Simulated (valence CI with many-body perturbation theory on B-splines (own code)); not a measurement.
Level structure of No²⁰⁺

Level of theory: relativistic CI+MBPT: four valence electrons over a frozen Dirac-Fock core [Xe] 4f14 5d10, radial functions for each j: 7 s, 7 p, 7 d, 7 f, 4 g, 2 h, with the one-electron correlation potential Σ1 (screened to all orders), the two-electron term Σ2, the three-electron term Σ3, Breit, model QED; selected single and double excitations, second order for the rest, scaled by the run's own slope (own B-spline code, finite nucleus).

No measured spectrum was set against this ion. As an estimate, terms of the open shell hold to a few per cent of their energy, and close levels can change places; configurations with another count of f electrons can be misplaced by thousands of cm⁻¹.

Levels 91 to 135 of 212, with energies above the lowest level, (5f5/2^2 6s^2) J=4. "Leading %" is the weight of the configuration and term that name the level; weights of strongly mixed levels are sums over their largest components and can fall short. In the jj column 3d3/2^4 stands for four electrons in 3d with j = 3/2. Lifetimes count E1, E2, E3, M1 and M2 decay at the calculated energies, and are blank where another channel may lead or the interval is too uncertain; long ones can be off by a factor of two.

| No. | Configuration | Term | J | E (eV) | Leading % | Lifetime | Second component | Leading jj |
| --- | --- | --- | --- | --- | --- | --- | --- | --- |
| 91 | 5f²6s6p | ⁵G° | 2 | 32.431 | 55 | 2.79 ns | 23 % 5f²6s6p ³F° | 5f5/2^2 6s 6p1/2 (88 %) |
| 92 | 5f³6s | ³D° | 1 | 32.578 | 44 | 81.9 ns | 35 % 5f³6s ¹P° | 5f7/2^3 6s (89 %) |
| 93 | 5f³6s | ³D° | 3 | 32.600 | 34 | 4.11 ns | 26 % 5f³6s ¹F° | 5f5/2 5f7/2^2 6s (49 %) |
| 94 | 5f²6s6p | ⁵I° | 5 | 33.008 | 36 | 364 ps | 10 % 5f²6s6p ³I° | 5f5/2^2 6s 6p1/2 (73 %) |
| 95 | 5f³6s | ¹G° | 4 | 33.152 | 71 | 21.6 ns | 9 % 5f³6s ³H° | 5f5/2 5f7/2^2 6s (62 %) |
| 96 | 5f³6s | ¹H° | 5 | 33.163 | 38 | 2.91 ns | 30 % 5f³6s ³G° | 5f7/2^3 6s (73 %) |
| 97 | 5f³6s | ³D° | 3 | 33.170 | 37 | 8.19 ns | 33 % 5f³6s ¹F° | 5f7/2^3 6s (50 %) |
| 98 | 6s²6p² | ³P | 0 | 33.705 | 69 | 105 μs | 29 % 6s²6p² ¹S | 6s^2 6p1/2^2 (98 %) |
| 99 | 5f³6s | ¹D° | 2 | 33.885 | 46 | 36.1 ns | 34 % 5f³6s ³D° | 5f7/2^3 6s (60 %) |
| 100 | 5f²6s6p | ⁵H° | 3 | 34.140 | 39 | 314 ps | 38 % 5f²6s6p ³G° | 5f5/2^2 6s 6p1/2 (83 %) |
| 101 | 5f²6s6p | ³G° | 4 | 34.467 | 25 | 287 ps | 18 % 5f²6s6p ⁵H° | 5f5/2^2 6s 6p1/2 (84 %) |
| 102 | 5f²6s6p | ⁵G° | 3 | 34.623 | 50 | 365 ps | 16 % 5f²6s6p ³F° | 5f5/2^2 6s 6p1/2 (64 %) |
| 103 | 5f²6s6p | ⁵H° | 5 | 35.255 | 22 | 1.06 ns | 18 % 5f²6s6p ³G° | 5f5/2 5f7/2 6s 6p1/2 (86 %) |
| 104 | 5f²6s6p | ³D° | 1 | 35.354 | 44 | 247 ps | 42 % 5f²6s6p ⁵F° | 5f5/2^2 6s 6p1/2 (83 %) |
| 105 | 5f²6s6p | ³D° | 2 | 35.460 | 29 | 305 ps | 21 % 5f²6s6p ⁵F° | 5f5/2^2 6s 6p1/2 (82 %) |
| 106 | 5f²6s6p | ³G° | 4 | 35.626 | 24 | 1.66 ns | 14 % 5f²6s6p ⁵G° | 5f5/2 5f7/2 6s 6p1/2 (94 %) |
| 107 | 5f²6s6p | ⁵F° | 3 | 36.075 | 20 | 583 ps | 20 % 5f²6s6p ³D° | 5f5/2 5f7/2 6s 6p1/2 (70 %) |
| 108 | 5f²6s6p | ⁵I° | 6 | 36.562 | 38 | 473 ps | 26 % 5f²6s6p ⁵H° | 5f5/2 5f7/2 6s 6p1/2 (86 %) |
| 109 | 5f²6s6p | ⁵D° | 0 | 36.658 | 62 | 14.5 ns | 32 % 5f²6s6p ³P° | 5f5/2^2 6s 6p1/2 (86 %) |
| 110 | 5f³6s | ³F° | 2 | 37.023 | 86 | 37.9 ns |  | 5f5/2 5f7/2^2 6s (63 %) |
| 111 | 5f³6s | ³F° | 4 | 37.194 | 69 | 17.9 ns | 14 % 5f³6s ¹G° | 5f7/2^3 6s (68 %) |
| 112 | 5f³6s | ³F° | 3 | 37.222 | 71 | 8.71 ns | 13 % 5f³6s ¹F° | 5f7/2^3 6s (47 %) |
| 113 | 5f²6s6p | ³D° | 2 | 37.537 | 22 | 878 ps | 13 % 5f²6s6p ⁵D° | 5f5/2 5f7/2 6s 6p1/2 (81 %) |
| 114 | 5f²6s6p | ³I° | 5 | 37.997 | 32 | 215 ps | 18 % 5f²6s6p ⁵G° | 5f5/2 5f7/2 6s 6p1/2 (92 %) |
| 115 | 5f²6s6p | ³H° | 4 | 38.107 | 20 | 293 ps | 20 % 5f²6s6p ³G° | 5f5/2 5f7/2 6s 6p1/2 (88 %) |
| 116 | 5f²6s6p | ⁵D° | 1 | 38.274 | 67 | 922 ps | 10 % 5f²6s6p ⁵P° | 5f5/2 5f7/2 6s 6p1/2 (79 %) |
| 117 | 5f²6s6p | ⁵G° | 6 | 38.303 | 32 | 579 ps | 32 % 5f²6s6p ³H° | 5f5/2 5f7/2 6s 6p1/2 (70 %) |
| 118 | 5f²6s6p | ³G° | 5 | 38.445 | 29 | 274 ps | 14 % 5f²6s6p ⁵G° | 5f5/2 5f7/2 6s 6p1/2 (95 %) |
| 119 | 5f³6s | ¹F° | 3 | 38.505 | 75 | 3.08 ns | 5 % 5f³6s ³G° | 5f7/2^3 6s (44 %) |
| 120 | 5f²6s6p | ⁵D° | 4 | 38.638 | 26 | 267 ps | 18 % 5f²6s6p ³F° | 5f5/2 5f7/2 6s 6p1/2 (93 %) |
| 121 | 5f⁴ | ⁵I | 4 | 38.670 | 60 | 403 ns | 30 % 5f⁴ ³H | 5f5/2^4 (81 %) |
| 122 | 5f²6s6p | ³G° | 3 | 38.725 | 39 | 255 ps | 11 % 5f²6s6p ³F° | 5f5/2 5f7/2 6s 6p1/2 (85 %) |
| 123 | 5f²6s6p | ⁵P° | 1 | 38.998 | 37 | 276 ps | 26 % 5f²6s6p ³S° | 5f5/2^2 6s 6p1/2 (63 %) |
| 124 | 5f²6s6p | ³H° | 4 | 39.146 | 32 | 248 ps | 11 % 5f²6s6p ¹G° | 5f5/2 5f7/2 6s 6p1/2 (90 %) |
| 125 | 5f²6s6p | ³G° | 3 | 39.376 | 26 | 273 ps | 10 % 5f²6s6p ³F° | 5f5/2 5f7/2 6s 6p1/2 (90 %) |
| 126 | 5f²6s6p | ³I° | 7 | 39.385 | 39 | 289 ps | 22 % 5f²6s6p ⁵H° | 5f5/2 5f7/2 6s 6p1/2 (70 %) |
| 127 | 5f²6s6p | ³F° | 2 | 39.564 | 26 | 304 ps | 22 % 5f²6s6p ¹D° | 5f5/2 5f7/2 6s 6p1/2 (95 %) |
| 128 | 5f²6s6p | ³K° | 6 | 39.972 | 39 | 408 ps | 20 % 5f²6s6p ⁵G° | 5f5/2 5f7/2 6s 6p1/2 (62 %) |
| 129 | 5f²6s6p | ³F° | 4 | 40.489 | 34 | 1.05 ns | 16 % 5f²6s6p ⁵D° | 5f7/2^2 6s 6p1/2 (90 %) |
| 130 | 5f⁴ | ³F | 2 | 40.683 | 33 | 30.5 ns | 18 % 5f⁴ ³D | 5f5/2^4 (92 %) |
| 131 | 5f²6s6p | ³D° | 3 | 40.933 | 26 | 238 ps | 19 % 5f²6s6p ⁵D° | 5f5/2 5f7/2 6s 6p1/2 (94 %) |
| 132 | 5f²6s6p | ³F° | 2 | 40.934 | 32 | 282 ps | 8 % 5f²6s6p ¹D° | 5f5/2 5f7/2 6s 6p1/2 (80 %) |
| 133 | 5f²6s6p | ³D° | 1 | 41.146 | 48 | 233 ps | 15 % 5f²6s6p ³P° | 5f5/2 5f7/2 6s 6p1/2 (74 %) |
| 134 | 5f⁴ | ⁵I | 5 | 41.159 | 81 | 1.17 μs | 16 % 5f⁴ ³H | 5f5/2^3 5f7/2 (88 %) |
| 135 | 5f²6s6p | ³G° | 5 | 41.215 | 26 | 247 ps | 23 % 5f²6s6p ³I° | 5f5/2 5f7/2 6s 6p1/2 (83 %) |

Where two levels of one J and parity lie close, their mixing, g and order are uncertain.

Timing: the calculation behind this took 5.4 min of wall time on one thread of Intel Xeon at 2.3 GHz. The host was shared with other jobs, which can slow a run.
